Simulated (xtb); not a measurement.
C$_{4}$H$_{10}$Al, doublet, at a GFN2-xTB geometry (such geometries of metal compounds can be far from the true shape) (the spin is typed, not shown lowest), atoms displaced at random by about 0.06 Å a coordinate; GFN2-xTB (xtb).

A correct input:

Input for xtb:
```
$ xtb mol.xyz --gfn 2 --chrg 0 --uhf 1 --opt --json

# file mol.xyz
15

Al     0.48042438     0.56355976     0.15999599
C      1.50480870    -0.86836831     1.07828152
C      1.01251658    -2.27737400     0.52207049
H      1.26739081    -0.98238157     2.19266142
H      2.53578783    -0.87493507     0.97361929
H      1.24140936    -2.43709625    -0.60330833
H      0.04396046    -2.51494886     0.66987356
H      1.60207215    -3.19065599     1.04330037
C     -1.29892075     0.59812146    -0.64373805
C     -1.75826399     1.89116277    -1.08894564
H     -2.09902602     0.09650688     0.15390555
H     -1.51186671    -0.22206771    -1.39921196
H     -1.09787654     2.36641810    -1.84095323
H     -1.74800824     2.60223211    -0.33742937
H     -2.82492204     1.95413820    -1.49210551
```

It converges to -14.62173 Eh.

Edit:
```diff
-$ xtb mol.xyz --gfn 2 --chrg 0 --uhf 1 --opt --json
+$ xtb mol.xyz --gfn 2 --chrg 0 --uhf 1 --opt --solvent --json
```

Question: What happens when this is run?

Answer: An option is misspelt. The program ignores the option; the run is otherwise unchanged.

Edit:
```diff
-$ xtb mol.xyz --gfn 2 --chrg 0 --uhf 1 --opt --json
+$ xtb mol.xyz --gfn 3 --chrg 0 --uhf 1 --opt --json
```

Question: What happens when this is run?

Answer: --gfn 3 names no method. The program accepts it and gives the same energy as the correct input, -14.62173 Eh, so here the slip does no harm.

Edit:
```diff
-$ xtb mol.xyz --gfn 2 --chrg 0 --uhf 1 --opt --json
+$ xtb mol.xyz --gfn 2 --chrg 0 --uhf 1 --opt --cycles 2 --json
```

Question: What happens when this is run?

Answer: --cycles 2 stops the optimiser early. The run doesn't converge: `*** FAILED TO CONVERGE GEOMETRY OPTIMIZATION IN 2 ITERATIONS ***`.
